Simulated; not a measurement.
A set of 12 reactions (group exchange), with CCSD(T)/CBS values in kJ/mol:

| reaction | ΔE |
| --- | --- |
| `C=C(S)[CH2][GaH2]` + `BC` → `CB[CH2][GaH2]` + `C=CS` | -52.6 |
| `[SnH3][SnH3]` + `[SiH3]C=S` → `S=C[SiH2][SnH3]` + `[SnH4]` | 40.5 |
| `COC(C)OC` + `C#C` → `C#CC(C)OC` + CH₃OH | -16.5 |
| `O=C([SiH3])OCO` + `SC1CO1` → `[SiH3]C1(S)CO1` + `O=COCO` | -6.8 |
| `BB1CN1` + `ClBCl` → `ClB(Cl)B1CN1` + BH₃ | 5.5 |
| `BS[SiH2]C` + `CCC(C)(C)C` → `CC(C)C(C)(C)C` + `BS[SiH3]` | 49.1 |
| `B[SiH2]CF` + `FC([SiH3])Cl` → `B[SiH2]C(F)Cl` + `FC[SiH3]` | -2.3 |
| `[NH2][GeH]([OH])[CH2]Cl` + `CBS` → `CB(S)CCl` + `[NH2][GeH2][OH]` | -8.1 |
| `CC([SiH3])(Cl)Cl` + `O[SiH2]/C=C/Cl` → `O[SiH2]/C=C/[SiH3]` + `CC(Cl)(Cl)Cl` | 18.9 |
| `C[O][Al]([F])[F]` + `C=C(Cl)CC` → `C[CH2][Al]([F])[F]` + `C=C(Cl)OC` | 164.3 |
| `CCB(O)OC` + `CCCCCC(C)C` → `CCCCCC(C)(C)C` + `COB(C)O` | -15.0 |
| `BrC1B[SiH2]1` + SiH₄ → `[SiH3]C1B[SiH2]1` + HBr | -79.9 |

Isolated molecules relaxed with PBE0-D4/def2-TZVP; ΔE leaves out vibrations. CBS: MP2 limit from def2 TZ/QZ plus the TZ coupled-cluster correction, frozen cores. This one scheme is used for every species. Double bonds are as drawn, so ΔE can hold a change between cis and trans. Functionals use def2-TZVPP. B3LYP here is the variant with VWN-RPA as its local correlation; programs differ in this. def2 core potentials past Kr. For Br, Ga, Ge, Sn outer-core shells are correlated without core-valence functions, which leaves a few kJ/mol of doubt a bond. Scalar relativity is left out up to krypton. One conformer a species, not always the lowest. Close contacts that the SMILES don't draw, and that count in the energies: Ga···S 2.69 Å in `C=C(S)[CH2][GaH2]`.

Task: Give the mean, mean absolute and largest difference (level minus CCSD(T)/CBS, kJ/mol) for: PBE0-D4, ωB97X-V, ωB97M-V, B2PLYP, PBE, r2SCAN, B3LYP, SCS-MP2/def2-TZVPP, CCSD(T)/def2-TZVPP, HF/def2-QZVPP, MP2/def2-QZVPP, HF/CBS(def2), MP2/CBS(def2), CCSD/CBS(def2). (An estimate is asked.)

Result: The calculation gave: 
| level | mean | mean absolute | largest |
| --- | --- | --- | --- |
| PBE0-D4 | -1.6 | 4.7 | -17.9 |
| ωB97X-V | -0.8 | 3.0 | -11.3 |
| ωB97M-V | -0.8 | 2.9 | -12.0 |
| B2PLYP | 1.5 | 3.8 | 10.9 |
| PBE | 0.0 | 9.3 | -29.5 |
| r2SCAN | 0.2 | 5.4 | -14.6 |
| B3LYP | 2.5 | 7.2 | 16.3 |
| SCS-MP2/def2-TZVPP | 0.5 | 2.6 | 6.2 |
| CCSD(T)/def2-TZVPP | -0.4 | 1.9 | -7.1 |
| HF/def2-QZVPP | 3.5 | 7.0 | 17.4 |
| MP2/def2-QZVPP | -0.4 | 2.8 | 6.8 |
| HF/CBS(def2) | 3.5 | 7.0 | 17.4 |
| MP2/CBS(def2) | -0.2 | 3.0 | -7.3 |
| CCSD/CBS(def2) | 0.5 | 1.8 | -4.0 |

The largest T1 diagnostic in the set is 0.015, for `O=C([SiH3])OCO` (customary mark 0.02).

CCSD(T)/CBS is a level of theory with its own doubt, and the functionals carry their triple-zeta basis error, so these figures describe this set and don't rank the functionals.

Wall-clock times of runs on species here (2 to 29 atoms): PBE0-D4/def2-TZVPP single point (48 runs), 0.4 to 15 s each on 2 to 6 threads, plus one NVIDIA H100 GPU for 6 of the runs; wB97X-V/def2-TZVPP single point (48 runs), 0.85 to 21 s each on 2 to 6 threads, plus one NVIDIA H100 GPU for 6 of the runs; MP2/def2-QZVPP single point (39 runs), 4.4 to 75 s each on 2 to 6 threads, plus one NVIDIA H100 GPU for 7 of the runs; PBE0-D4/def2-TZVP vibrational analysis (34 runs), 3.5 s to 5.2 min each on 2 to 4 threads, plus one NVIDIA H100 GPU for one of the runs. They ran on various AMD EPYC, Arm Neoverse and Intel Xeon processors (where recorded). Some hosts and some GPUs were shared, and the program was a development build.
